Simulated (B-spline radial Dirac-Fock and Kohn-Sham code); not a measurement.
## Subshell photoionisation cross sections of Fm⁶⁺ against photon energy

System: the Fm⁶⁺ ion in the configuration [Rn] 5f8.

Level of theory: the independent-particle Dirac-Slater model, thresholds from Dirac-Fock; a radial B-spline solver. Values are in kb per electron; a dash marks an energy below the computed threshold. Values for outer subshells far above threshold carry numerical ripple of a few per cent.

```
hν (eV)    2p3/2    3p3/2     3d3/2     4d3/2     4d5/2
   1730        –        –         –      36.8      37.9
  40000    0.748    0.155    0.0416    0.0117   0.00844
  54300    0.301   0.0661    0.0139   0.00405   0.00280
  80600   0.0901   0.0211   0.00331  0.000995  0.000652
 100000   0.0462   0.0111   0.00151  0.000459  0.000292
 152000   0.0126  0.00316  0.000329  0.000102  6.19e-05
 172000  0.00857  0.00218  0.000211  6.61e-05  3.93e-05
```

At 172000 eV the multipoles beyond E1 give 48.7 % of 2p3/2, 47.1 % of 3p3/2, 67.8 % of 3d3/2, 67.1 % of 4d3/2, 69.3 % of 4d5/2.
